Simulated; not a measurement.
**Two structures, one formula**

The two ends of one reaction step of CH7GaO2, singlet (PBE0-D4/def2-TZVP).

A:

```
11
angstrom
Ga -0.6064 1.2588 -0.4574
H 0.6341 1.9870 -1.0254
O -1.6788 0.1553 -1.3688
O -1.1599 1.5187 1.2130
H 1.9569 -0.6309 -0.1027
C 1.2368 -1.1873 0.4987
H -1.4268 0.0143 -2.2830
H -1.9585 1.0258 1.4162
H 0.3930 -1.4990 -0.1195
H 0.8856 -0.5684 1.3259
H 1.7239 -2.0744 0.9031
```

B:

```xyz
11
angstrom
Ga -0.6203 0.0033 0.1655
H 1.2206 1.7890 -1.1272
O -1.3296 0.3638 -1.4429
O -1.1960 1.1542 1.3991
H 1.7167 1.7906 -0.5669
C 0.5947 -1.4526 0.6054
H -1.0789 -0.2452 -2.1394
H -1.7965 1.8100 1.0372
H 0.0919 -2.4153 0.4947
H 0.9384 -1.3543 1.6353
H 1.4590 -1.4437 -0.0608
```

Basis: def2-TZVPP; cores frozen in the correlated methods. Filled d shells of the heavier atoms are correlated. The def2 sets are not built for correlating such inner shells, so the correlated values are less sure here. B3LYP uses VWN-RPA correlation.

Q: Which structure is lower at CCSD(T), and by how much? (An estimate is asked for; the value comes from the calculation.)

A: The calculation gives: A, by 33.7 kJ/mol (electronic energy, against the other). By their contacts, A is a complex of GaH₃O₂ ([OH][GaH][OH]) + CH₄ and B is a complex of CH₅GaO₂ ([CH3][Ga]([OH])[OH]) + H₂.

All methods give the same order:

```
      method  E(B) − E(A) (kJ/mol)
       SPW92                  36.4
      PBE-D4                  33.0
     BLYP-D4                  34.6
   r2SCAN-D4                  35.6
      B97M-V                  49.7
     PBE0-D4                  35.9
    B3LYP-D4                  37.4
  r2SCAN0-D4                  37.1
    BHLYP-D4                  41.8
CAM-B3LYP-D4                  39.9
     wB97X-V                  37.0
     wB97M-V                  36.0
      B2PLYP                  35.8
    PBE-QIDH                  34.6
  RPA on PBE                  33.8
          HF                  51.1
         MP2                  28.3
        CCSD                  36.7
     CCSD(T)                  33.7
```

T1 diagnostic: at most 0.014.

Labels in which every atom is bracketed show which atoms are joined, not bond orders.

For scale, one of the runs: CCSD(T)/def2-TZVPP, 239 basis functions, launched by `dft run in.yaml --threads 8 --pin off --events-out ev --progress --plain --max-ram 19148MiB`. The run took 22 s on 8 CPU threads of an Intel Xeon 6975P-C (shared host), with 5.3 GiB of host memory at its peak.
